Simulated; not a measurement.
## cubic cage (HSiO1.5)7(tert-butylSiO1.5) (charge 0, multiplicity 1)

All values below come from PBE-D3(BJ)/def2-SVP.

| Quantity | Result |
|---|---|
| HOMO | -6.89 eV |
| dipole moment | 1.05 D |
| LUMO | -0.30 eV |
| HOMO–LUMO gap | 6.59 eV |
| total energy | -3378.0693 Ha |
| cost | about 8 core-minutes (a rough figure) |

Bonds (Å): Si1–O9 1.668, Si1–O10 1.668, Si1–O11 1.668, Si1–C28 1.875, Si2–O9 1.657, Si2–O12 1.661, Si2–O13 1.661, Si2–H21 1.481, Si3–O12 1.660, Si3–O14 1.660, Si3–O15 1.661, Si3–H22 1.480, Si4–O10 1.657, Si4–O14 1.661, Si4–O16 1.661, Si4–H23 1.481, Si5–O11 1.657, Si5–O17 1.661, Si5–O18 1.661, Si5–H24 1.481, Si6–O13 1.660, Si6–O17 1.660, Si6–O19 1.661, Si6–H25 1.480, Si7–O15 1.660, Si7–O19 1.660, Si7–O20 1.660, Si7–H26 1.480, Si8–O16 1.660, Si8–O18 1.660, Si8–O20 1.661, Si8–H27 1.480, C28–C29 1.541, C28–C30 1.541, C28–C31 1.541, C29–H32 1.112, C29–H33 1.109, C29–H34 1.109, C30–H35 1.109, C30–H36 1.109, C30–H37 1.112, C31–H38 1.109, C31–H39 1.109, C31–H40 1.112. Bond angles (°): O9–Si1–O10 109.0, O9–Si1–O11 109.0, O9–Si1–C28 109.9, O10–Si1–O11 109.0, O10–Si1–C28 109.9, O11–Si1–C28 109.9, O9–Si2–O12 110.0, O9–Si2–O13 110.0, O9–Si2–H21 109.2, O12–Si2–O13 109.8, O12–Si2–H21 109.0, O13–Si2–H21 109.0, O12–Si3–O14 110.0, O12–Si3–O15 109.8, O12–Si3–H22 109.1, O14–Si3–O15 109.8, O14–Si3–H22 109.1, O15–Si3–H22 109.1, O10–Si4–O14 110.0, O10–Si4–O16 110.0, O10–Si4–H23 109.2, O14–Si4–O16 109.8, O14–Si4–H23 109.0, O16–Si4–H23 109.0, O11–Si5–O17 110.0, O11–Si5–O18 110.0, O11–Si5–H24 109.2, O17–Si5–O18 109.8, O17–Si5–H24 109.0, O18–Si5–H24 109.0, O13–Si6–O17 110.0, O13–Si6–O19 109.8, O13–Si6–H25 109.1, O17–Si6–O19 109.8, O17–Si6–H25 109.1, O19–Si6–H25 109.1, O15–Si7–O19 109.8, O15–Si7–O20 109.8, O15–Si7–H26 109.1, O19–Si7–O20 109.8, O19–Si7–H26 109.1, O20–Si7–H26 109.1, O16–Si8–O18 110.0, O16–Si8–O20 109.8, O16–Si8–H27 109.1, O18–Si8–O20 109.8, O18–Si8–H27 109.1, O20–Si8–H27 109.1, Si1–O9–Si2 148.5, Si1–O10–Si4 148.5, Si1–O11–Si5 148.5, Si2–O12–Si3 147.5, Si2–O13–Si6 147.5, Si3–O14–Si4 147.5, Si3–O15–Si7 147.7, Si4–O16–Si8 147.5, Si5–O17–Si6 147.5, Si5–O18–Si8 147.5, Si6–O19–Si7 147.7, Si7–O20–Si8 147.7, Si1–C28–C29 108.5, Si1–C28–C30 108.5, Si1–C28–C31 108.5, C29–C28–C30 110.5, C29–C28–C31 110.5, C30–C28–C31 110.5, C28–C29–H32 110.2, C28–C29–H33 111.5, C28–C29–H34 111.5, H32–C29–H33 107.8, H32–C29–H34 107.8, H33–C29–H34 107.9, C28–C30–H35 111.5, C28–C30–H36 111.5, C28–C30–H37 110.2, H35–C30–H36 107.9, H35–C30–H37 107.8, H36–C30–H37 107.8, C28–C31–H38 111.5, C28–C31–H39 111.5, C28–C31–H40 110.2, H38–C31–H39 107.9, H38–C31–H40 107.8, H39–C31–H40 107.8.
Charge 0, spin multiplicity 1.
